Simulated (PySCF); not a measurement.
Identify the unknown among the candidates.

All candidates are C5H8FN.

| technique | computed result |
| --- | --- |
| UV, strongest line | among the 8 lowest singlet transitions: S4 at 6.66 eV (186 nm, f = 0.158) [TDDFT PBE0/def2-SVPD] |
| Rotational structure | rotational constants A, B, C: 4.474, 1.719, 1.407 GHz [GFN2-xTB] |
| Polarisability | 70.3 au [PBE0/def2-SVPD] |
| Dipole | 2.13 D [PBE0/def2-SVPD] |
| UV, first state | lowest singlet excitation: 4.75 eV (261 nm, f = 0.005) [TDDFT PBE0/def2-SVPD] |
| Triplet | lowest triplet excitation (Tamm–Dancoff): 3.94 eV [TDA PBE0/def2-SVPD] |

Gas-phase values; electronic properties from PySCF, density fitting. Levels stand in brackets. One conformer (not necessarily the lowest) at the GFN2-xTB geometry, without solvent, vibrations or thermal averaging.

**Question.** Which candidate is it?
A. `C=C[C@@H](F)/C=N\C`
B. `CC(C)(C#N)CF`
C. `F[C@H]1CCC=NC1`
D. `C=NC(=C)CCF`
E. `CCC[C@H](F)C#N`

**Answer.** A. It is `C=C[C@@H](F)/C=N\C`. Numbering: `[CH2:1]=[CH:2][C@@H:3]([F:4])/[CH:5]=[N:6]\[CH3:7]`. Its formula, C5H8FN, gives 2 degrees of unsaturation: 0 rings and 2 π bonds in the structure found. S1 is mainly HOMO→LUMO (weight 0.83); the largest Löwdin shares of the orbital it empties are 0.48 on the imine nitrogen, 0.11 on the imine carbon, 0.10 on the N-methyl carbon and 0.07 on the sp3 C–F carbon, of the orbital it fills 0.23 on the imine nitrogen, 0.21 on the imine carbon, 0.17 on the terminal =CH2 carbon and 0.13 on the alkene CH carbon. The optimised geometry has point group C1 and is an asymmetric top.

The others, at the same levels:
- `C=NC(=C)CCF` fails: its computed lowest singlet excitation is 4.32 eV (287 nm, f = 0.038) (against 4.75 eV), lowest triplet excitation (Tamm–Dancoff) is 3.30 eV (against 3.94 eV) and rotational constant A is 5.412 GHz (against 4.474 GHz).
- `CC(C)(C#N)CF` fails: its computed lowest singlet excitation is 7.83 eV (158 nm, f = 0.001) (against 4.75 eV), lowest triplet excitation (Tamm–Dancoff) is 6.46 eV (against 3.94 eV) and strongest line among the 8 lowest singlet transitions is S4 at 8.71 eV (142 nm, f = 0.067) (against S4 at 6.66 eV).
- `CCC[C@H](F)C#N` fails: its computed lowest singlet excitation is 7.29 eV (170 nm, f = 0.000) (against 4.75 eV), lowest triplet excitation (Tamm–Dancoff) is 6.26 eV (against 3.94 eV) and static isotropic polarisability is 64.4 au (against 70.3 au).
- `F[C@H]1CCC=NC1` fails: its computed static isotropic polarisability is 63.9 au (against 70.3 au), rotational constant A is 4.763 GHz (against 4.474 GHz) and smallest rotational constant is 1.701 GHz (against 1.407 GHz).

Each candidate is one conformer, not necessarily the lowest. The conformers computed, where there is a choice (atom-mapped SMILES and torsion angles):
- `[CH2:1]=[CH:2][C@@H:3]([F:4])/[CH:5]=[N:6]\[CH3:7]`: C1–C2–C3–F4 -14°, C2–C3–C5–N6 78°
- `[CH2:1]=[N:2][C:3](=[CH2:4])[CH2:5][CH2:6][F:7]`: C1–N2–C3–C4 -51°, N2–C3–C5–C6 63°, C3–C5–C6–F7 -178°
- `[CH3:1][C:2]([CH3:3])([C:4]#[N:5])[CH2:6][F:7]`: C1–C2–C6–F7 61°
- `[CH3:1][CH2:2][CH2:3][C@H:4]([F:5])[C:6]#[N:7]`: C1–C2–C3–C4 178°, C2–C3–C4–F5 -174°

The conformers of `F[C@H]1CCC=NC1` aren't listed.

Timing: 5 timed runs behind this (TDDFT PBE0/def2-SVPD; inputs of 15 atoms) took 33 to 89 s of wall time each (median 35 s), on one thread of various Arm Neoverse processors (where recorded). Some hosts were shared with other jobs, which can slow a run.
